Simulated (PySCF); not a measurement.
**Electric field gradients and quadrupole coupling constants**

Compound: Au(CNMe)Cl, C₂H₃AuClN (singlet state).
Geometry (PBE0-D3(BJ)/def2-SVP, Å), atoms numbered from 1 in this order:
```xyz
8
C2H3AuClN angstrom
Au    -0.0114    0.0086   -2.7293
C     -0.0067    0.0009   -0.8063
N      0.0027   -0.0046    0.3581
C      0.0063   -0.0055    1.7639
H      0.2914    0.9887    2.1371
H      0.7263   -0.7488    2.1352
H     -0.9960   -0.2569    2.1397
Cl    -0.0125    0.0177   -4.9984
```

Field gradients from the PBE0/pcSseg-1 (def2-TZVP on Au) density (PySCF, non-relativistic but for the core potentials past Kr), principal values in atomic units, ordered |Vxx| ≤ |Vyy| ≤ |Vzz|:

```json
{"atom": "N3", "Vxx": "-0.0968", "Vyy": "-0.0970", "Vzz": "0.1938"}
{"atom": "Cl8", "Vxx": "-1.0117", "Vyy": "-1.0118", "Vzz": "2.0235"}
```

Problem. Find the asymmetry η = (Vxx − Vyy)/Vzz and the couplings χ = eQV/h (234.96 MHz × Q in barn × V in au), with Q(14N) = 0.02044 b, Q(35Cl) = −0.0817 b.

Solution. 
```json
{"atom": "N3", "environment": "nitrogen bonded to 2 C", "nucleus": "14N", "η": "0.00", "χzz (MHz)": "0.931", "χxx (MHz)": "-0.465", "χyy (MHz)": "-0.466"}
{"atom": "Cl8", "environment": "chlorine bonded to Au", "nucleus": "35Cl", "η": "0.00", "χzz (MHz)": "-38.84", "χxx (MHz)": "19.42", "χyy (MHz)": "19.42"}
```

The gradient is axial or nearly so (η below 0.05) at N3 and Cl8. The tensor is traceless: Vxx + Vyy + Vzz = 0.

Problem. What is Vzz at N3 in SI units (1 au = 9.71736 × 10²¹ V/m²)?

Solution. 0.1938 au = 1.883 × 10²¹ V/m².

Problem. And the gradient at the other heavy atoms, for which no coupling is worked out here?

Solution. 
```
atom                 environment  Vzz (au)     η
  C2   carbon bonded to Au and N    -0.583  0.00
  C4  carbon bonded to N and 3 H     0.429  0.00
```

Problem. What couplings would deuterons (Q(2H) = 0.00286 b) have in place of the hydrogens, at this geometry?

Solution. 
```json
{"atom": "H5", "bonded to": "C4", "bond length (Å)": "1.100", "Vzz (au)": "0.2816", "η": "0.08", "χzz (kHz)": "189"}
{"atom": "H6", "bonded to": "C4", "bond length (Å)": "1.100", "Vzz (au)": "0.2816", "η": "0.08", "χzz (kHz)": "189"}
{"atom": "H7", "bonded to": "C4", "bond length (Å)": "1.100", "Vzz (au)": "0.2816", "η": "0.08", "χzz (kHz)": "189"}
```

Geometry: PBE0-D3(BJ)/def2-SVP; no solvent, vibrations or thermal averaging. Atoms past krypton carry effective core potentials; spin–orbit coupling is left out. The small basis limits the accuracy of the gradients.

Run time: the PBE0/pcSseg-1 Au:def2-TZVP NMR shielding run behind this (8 atoms in its input) needed 9.9 s of wall time on one thread (processor not recorded).
